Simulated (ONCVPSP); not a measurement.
# Pseudopotential generation for Os: ONCV, PBE, scalar-relativistic.

| Quantity | Value |
| --- | --- |
| Element | Os |
| Generator | ONCVPSP 4.0.1 |
| Type | optimised norm-conserving Vanderbilt (ONCV) |
| Functional | PBE |
| Relativity | scalar-relativistic |
| Frozen core | [Xe] |
| Valence charge | 22 |
| Reference configuration | 4f14 5d6 6s1.75 6p0.25 |
| Partial waves | 6s: rc 2.15 bohr, ncon 4, nbas 7, qcut 3.8 1/bohr, 2 projectors, debl 1.2 Ha; 6p: rc 3.25 bohr, ncon 4, nbas 7, qcut 2.9 1/bohr, 2 projectors, debl 2 Ha; 5d: rc 1.60 bohr, ncon 3, nbas 7, qcut 6.7 1/bohr, 2 projectors, debl 2.2 Ha; 4f: rc 0.70 bohr, ncon 4, nbas 8, qcut 22.6 1/bohr, 2 projectors, debl 1.8 Ha |
| Local potential | polynomial inside 0.60 bohr (lpopt 4, dvloc0 0 Ha) |
| Core correction | Teter function, parameters optimised by the program |

In the f channel the program set the typed energies aside and used -1.928, 0.250 Ha.

All-electron outer shells of the reference configuration (PBE, scalar-relativistic, ld1.x):

| shell | level (eV) | outermost node (bohr) | outermost maximum (bohr) |
| --- | --- | --- | --- |
| 5s | -92.03 | 0.51 | 0.91 |
| 4f | -52.46 | – | 0.40 |
| 5p | -51.32 | 0.55 | 1.03 |
| 5d | -6.70 | 0.60 | 1.36 |
| 6s | -6.48 | 1.20 | 2.48 |
| 6p | -1.52 | 1.44 | 3.51 |

Q: Does the generator finish with these settings?

A: Yes, a potential is produced and its reference levels are reproduced.

Q: Estimate the cutoffs (Ha) at which the residual kinetic energy of the hardest occupied pseudo-wave falls to 1 and 0.1 mHa per electron.

A: 239 Ha and 381 Ha.

Q: Does the potential have ghost states?

A: Ghosts flagged at negative energy: s at -255.2 eV, s at -86.5 eV, p at -470.9 eV; GHOST(+) flagged for p at 31.4 eV. A true bound ghost makes a file unfit for plane-wave use.

Q: Which valence shell sets the plane-wave cutoff?

A: 4f: 239 Ha for 1 mHa per electron, against 17 Ha for 5d.

Its largest configuration-test error is -3.9 meV (4f14 5d6 6s1 6p0). 2 of 4 tests not solved or not reliable.

The ONCVPSP run behind this took 7 s of wall time on one thread (processor not recorded).
